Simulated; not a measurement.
Results of a calculation; reference values are marked as such.
How relativity changes the ionisation of neutral polonium ([Hg] 6p4) to Po+ ([Hg] 6p3). Spin-unpolarised spherical Kohn-Sham, PBE, point nucleus unless stated (finite: rms radius 5.5628 fm), a radial shooting solver on a logarithmic mesh with Libxc functionals. A level marked "c x" has the speed of light scaled by that factor and shares open shells by 2j + 1; other Dirac levels either fill j = l - 1/2 first or share by 2j + 1.

[
 {"level": "non-rel.", "E(Po) (hartree)": "-20680.2321", "E(Po+) (hartree)": "-20679.8902", "IE (eV)": "9.302", "HOMO": "6p", "<r> HOMO (bohr)": "2.876"},
 {"level": "scalar-rel.", "E(Po) (hartree)": "-22192.7153", "E(Po+) (hartree)": "-22192.3769", "IE (eV)": "9.210", "HOMO": "6p", "<r> HOMO (bohr)": "2.823"},
 {"level": "scalar-rel., finite nucleus", "E(Po) (hartree)": "-22185.4421", "E(Po+) (hartree)": "-22185.1036", "IE (eV)": "9.212", "HOMO": "6p", "<r> HOMO (bohr)": "2.823"},
 {"level": "Dirac, 2j+1 shares", "E(Po) (hartree)": "-22247.7496", "E(Po+) (hartree)": "-22247.4046", "IE (eV)": "9.387", "HOMO": "6p3/2", "<r> HOMO (bohr)": "2.955"},
 {"level": "Dirac, low j first", "E(Po) (hartree)": "-22247.8082", "E(Po+) (hartree)": "-22247.5067", "IE (eV)": "8.205", "HOMO": "6p3/2", "<r> HOMO (bohr)": "2.984"},
 {"level": "Dirac, 2j+1 shares, finite nucleus", "E(Po) (hartree)": "-22240.3734", "E(Po+) (hartree)": "-22240.0284", "IE (eV)": "9.389", "HOMO": "6p3/2", "<r> HOMO (bohr)": "2.954"},
 {"level": "Dirac, c x 0.85", "E(Po) (hartree)": "-23087.5871", "E(Po+) (hartree)": "-23087.2357", "IE (eV)": "9.561", "HOMO": "6p3/2", "<r> HOMO (bohr)": "3.007"},
 {"level": "Dirac, c x 1.5", "E(Po) (hartree)": "-21296.5313", "E(Po+) (hartree)": "-21296.1895", "IE (eV)": "9.302", "HOMO": "6p3/2", "<r> HOMO (bohr)": "2.904"},
 {"level": "Dirac, c x 10", "E(Po) (hartree)": "-20693.0265", "E(Po+) (hartree)": "-20692.6846", "IE (eV)": "9.302", "HOMO": "6p3/2", "<r> HOMO (bohr)": "2.877"}
]

NIST Atomic Spectra Database: 8.418 eV (measured). The relativistic part of the total energy of Po is -1560 hartree (Dirac, 2j+1 shares, finite nucleus), 7.5 % of the non-relativistic value. Spin polarisation and multiplet splitting of open shells are left out at every level.

Beside tabulated values, note that relativity, absent from the non-relativistic runs, is large for the heavy elements, and spin-unpolarised runs miss the spin-polarisation part of the exchange energy of open shells, and scalar-relativistic runs lack spin-orbit coupling.

Time and hardware: 18 timed runs behind this took 0.16 to 0.26 s of wall time each (median 0.23 s), on one thread (processor not recorded).
